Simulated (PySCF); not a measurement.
The 24-electron isoelectronic series, non-relativistic

Calculated with PySCF 2.14 from differences of total energies of unrestricted determinants, without spin-orbit coupling. Each ion has its own even-tempered basis scaled to its charge (16s10p7d4f3g for the first); frozen: [Ne]. Ionisation energies in eV.

```csv
ion,configuration,UHF,LDA,PBE,PBE0,r2SCAN,MP2 (outer shells),"NIST (with spin-orbit, Breit and QED)"
Cf⁷⁴⁺,[Ar] 3d6 (5D),9471.3,9472.5,9474.8,9474.5,9475.8,9472.2,9480 ± 90 (t)
Fm⁷⁶⁺,[Ar] 3d6 (5D),9958.3,9959.4,9961.7,9961.5,9962.8,9959.2,9970 ± 110 (t)
No⁷⁸⁺,[Ar] 3d6 (5D),10457.2,10458.2,10460.7,10460.4,10461.8,10458.0,10470 ± 120 (t)
Rf⁸⁰⁺,[Ar] 3d6 (5D),10968.1,10969.1,10971.7,10971.4,10972.8,10969.0,10980 ± 150 (t)
Sg⁸²⁺,[Ar] 3d6 (5D),11491.2,11492.1,11494.8,11494.5,11496.0,11492.1,11510 ± 170 (t)
Ds⁸⁶⁺,[Ar] 3d6 (5D),12573.8,12574.6,12577.4,12577.1,12578.6,12574.6,12600 ± 240 (t)
```

Interpolate the row of Hs⁸⁴⁺.

configuration [Ar] 3d6 (5D); UHF 12026.4; LDA 12027.2; PBE 12029.9; PBE0 12029.6; r2SCAN 12031.2; MP2 (outer shells) 12027.2; NIST (with spin-orbit, Breit and QED) 12040 ± 200 (t).

Each ion has its own basis, which adds noise of up to about 0.1 % along the series.

NIST values marked (s) are semi-empirical, (t) theoretical. Open shells are high-spin determinants of the terms that Hund's rules give; for the heavier ions, far from LS coupling, these are not the ground levels.

All relativistic terms are absent from the calculated values; where these lie close to NIST, scalar and spin-orbit shifts of opposite sign can cancel.
